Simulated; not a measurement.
A set of 12 reactions (ligand exchange), with CCSD(T)/CBS values in kJ/mol:

| reaction | ΔE |
| --- | --- |
| `FB([SiH3])C[SiH3]` + `[OH][Sn][O][SiH3]` → `[SiH3][O][Sn][O][SiH3]` + `CB(F)[SiH3]` | -94.3 |
| `[GeH3][O][GeH3]` + `[NH2][GeH3]` → `[GeH3][NH][GeH3]` + `[OH][GeH3]` | 23.0 |
| `C[SiH2][Al]([CH3])[Cl]` + `[SH][Ti]([Cl])([Cl])[Cl]` → `C[SiH2][S][Ti]([Cl])([Cl])[Cl]` + `[CH3][AlH][Cl]` | -84.0 |
| `[SiH3]C[Se][SiH3]` + `CSCS` → `CSCS[SiH3]` + `C[Se][SiH3]` | -61.7 |
| `C[SiH2]OC(C)=O` + `[CH3][AlH][OH]` → `[CH3][AlH][O][SiH2]C` + `CC(=O)O` | -25.9 |
| `CS[SiH2][AlH][NH2]` + `BO` → `BO[SiH2]SC` + `[NH2][AlH2]` | -86.5 |
| `C[SiH2][Al]([CH3])[Cl]` + `BS` → `BS[SiH2]C` + `[CH3][AlH][Cl]` | -53.1 |
| `B[SiH](B)[SiH2]C` + `O[SiH3]` → `C[SiH2]O[SiH3]` + `B[SiH2]B` | -93.8 |
| `N#C[Si](Cl)(Cl)Cl` + H–F → `F[Si](Cl)(Cl)Cl` + `C#N` | -114.7 |
| `[CH3][GaH][CH2]S` + `CCNC` → `CC[N](C)[GaH][CH3]` + CH₃SH | -55.1 |
| `BO[SiH2]SC` + `[BH2][AlH][OH]` → `B[O][AlH][BH2]` + `CS[SiH2]O` | -6.7 |
| `C[SiH2][Al]([CH3])[Cl]` + `O[SiH3]` → `[CH3][Al]([Cl])[O][SiH3]` + `C[SiH3]` | -166.3 |

Gas-phase electronic energies from the program, PBE0-D4/def2-TZVP geometries. CCSD(T)/CBS is the MP2 limit (def2-TZVPP, def2-QZVPP) plus CCSD(T) − MP2 in def2-TZVPP, frozen cores. This one scheme is used for every species. DFT in def2-TZVPP. B3LYP here is the variant with VWN-RPA as its local correlation; programs differ in this. def2 core potentials past Kr. For Ga, Ge, Se, Sn, Ti outer-core shells are correlated without core-valence functions, which leaves a few kJ/mol of doubt a bond. Scalar relativity is left out up to krypton. Each species was taken in one conformer, which may not be the lowest. Close contacts that the SMILES don't draw, and that count in the energies: S···Ga 2.67 Å in `[CH3][GaH][CH2]S`.

(1) Give the mean, mean absolute and largest difference (level minus CCSD(T)/CBS, kJ/mol) for: ωB97X-V, PBE, PBE0, B3LYP, HF/def2-TZVPP, MP2/def2-TZVPP, SCS-MP2/def2-TZVPP, CCSD/def2-TZVPP, CCSD(T)/def2-TZVPP, MP2/def2-QZVPP, SCS-MP2/def2-QZVPP, HF/CBS(def2), MP2/CBS(def2), CCSD/CBS(def2). (Best estimate.)

The largest T1 diagnostic in the set is 0.026, for `[SH][Ti]([Cl])([Cl])[Cl]` (customary mark 0.02).

CCSD(T)/CBS is a level of theory with its own doubt, and the functionals carry their triple-zeta basis error, so these figures describe this set and don't rank the functionals.

## Answers

(1) The calculation gave: 
| level | mean | mean absolute | largest |
| --- | --- | --- | --- |
| ωB97X-V | 0.2 | 2.2 | 6.8 |
| PBE | 12.1 | 13.1 | 27.8 |
| PBE0 | 7.8 | 9.4 | 19.8 |
| B3LYP | 0.2 | 5.5 | 19.1 |
| HF/def2-TZVPP | -12.4 | 15.9 | -47.2 |
| MP2/def2-TZVPP | -2.8 | 3.9 | -11.7 |
| SCS-MP2/def2-TZVPP | -4.3 | 5.1 | -12.3 |
| CCSD/def2-TZVPP | -0.9 | 3.7 | 8.9 |
| CCSD(T)/def2-TZVPP | 0.9 | 1.5 | 5.0 |
| MP2/def2-QZVPP | -3.7 | 4.6 | -14.6 |
| SCS-MP2/def2-QZVPP | -5.2 | 5.6 | -13.1 |
| HF/CBS(def2) | -13.6 | 17.3 | -50.2 |
| MP2/CBS(def2) | -3.7 | 4.7 | -16.7 |
| CCSD/CBS(def2) | -1.8 | 2.7 | -8.2 |

Wall-clock times of runs on species here (2 to 18 atoms): PBE0-D4/def2-TZVPP single point (43 runs), 0.15 to 13 s each on 2 to 4 threads, plus one NVIDIA H100 GPU for 4 of the runs; wB97X-V/def2-TZVPP single point (43 runs), 0.4 to 18 s each on 2 to 4 threads, plus one NVIDIA H100 GPU for 4 of the runs; CCSD(T)/def2-QZVPP single point (8 runs), 0.75 to 77 s each on 2 to 4 threads, plus one NVIDIA H100 GPU for one of the runs; PBE0-D4/def2-TZVP relaxation (43 runs), 0.76 s to 2.9 min each on 2 to 4 threads, plus one NVIDIA H100 GPU for 4 of the runs; CCSD(T)/def2-TZVPP single point (43 runs), 0.25 s to 20 min each on 2 to 4 threads, plus one NVIDIA H100 GPU for 5 of the runs; PBE0-D4/def2-TZVP vibrational analysis (36 runs), 1.2 s to 6.1 min each on 2 to 4 threads, plus one NVIDIA H100 GPU for 2 of the runs. They ran on various AMD EPYC, Arm Neoverse and Intel Xeon processors (where recorded). Some hosts and some GPUs were shared with other jobs. The program was a development build.
